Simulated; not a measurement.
Harmonic frequencies (cm⁻¹) at PBE0-D4/def2-TZVP from the program: 103, 129, 156, 312, 315, 355, 465, 528, 581, 654, 738, 854, 1083, 1140, 1162, 1401, 1459, 1482, 1515, 1569, 1945, 3002, 3044, 3098, 3609, 3616, 3705.

Each molecule was computed in one conformer, which needn't be the lowest.

Which molecule is it?
A. `NC[NH][AlH2]`
B. `OC1C[SiH2]1`
C. `C[NH][AlH][NH2]`
D. `[CH3][Al]([NH2])[NH2]`

C.

Wall-clock times of runs on species here: PBE0-D4/def2-TZVP vibrational analysis (4 runs), 85 s to 3.2 min each. They ran on 2 threads of Arm Neoverse V1 or Intel Xeon 6975P-C (where recorded). Some shared hosts; development build.
